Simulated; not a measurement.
The numbers below are computed, except where a source is named.
Species: the nobelium ion No2+. Configuration: [Rn] 5f14 7s(up 0, down 0).

Level of theory: scalar-relativistic Kohn-Sham, PBE, spin-polarised, spherical densities, point nucleus (a radial shooting solver on a logarithmic mesh with Libxc functionals).

Energy parts (eV):
part                       energy
total                  -995712.64
kinetic                1239363.80
electron-nucleus      -2582981.30
Hartree                 363467.69
exchange-correlation    -15562.84

Orbitals (lengths in bohr, moments of r in powers of bohr; <r^-3> diverges for s and p1/2):
| orbital | occ. | eigenvalue (eV) | <r^-3> | <1/r> |
|---|---|---|---|---|
| 1s | 2 | -150490.5 | - | 151.4 |
| 2s | 2 | -29329.97 | - | 35.68 |
| 2p | 6 | -23268.33 | 74850 | 27.63 |
| 3s | 2 | -7646.900 | - | 12.96 |
| 3p | 6 | -6005.342 | 18930 | 10.75 |
| 3d | 10 | -4821.851 | 1885 | 9.832 |
| 4s | 2 | -2068.126 | - | 5.674 |
| 4p | 6 | -1535.409 | 5253 | 4.814 |
| 4d | 10 | -1084.307 | 486.2 | 4.337 |
| 4f | 14 | -634.0014 | 112.7 | 3.996 |
| 5s | 2 | -488.9293 | - | 2.636 |
| 5p | 6 | -317.4416 | 1378 | 2.217 |
| 5d | 10 | -161.6323 | 107.5 | 1.864 |
| 5f | 14 | -20.9281 | 13.18 | 1.284 |
| 6s | 2 | -79.2573 | - | 1.107 |
| 6p | 6 | -40.7547 | 196.6 | 0.8315 |
| 7s | 0 | -16.1576 | - | 0.3982 |

The highest occupied level is 5f at -20.928 eV. The density falls to 0.001 e/bohr^3 at r = 3.43 bohr. Summed over all electrons, <r^2> = 51.22 bohr^2, which gives a Langevin (diamagnetic) susceptibility term of -40.6 x 10^-6 cm^3/mol.

Run time: the calculation behind this needed 0.52 s (wall time) on one thread of Arm Neoverse N1. The host was shared with other jobs, which can slow a run.
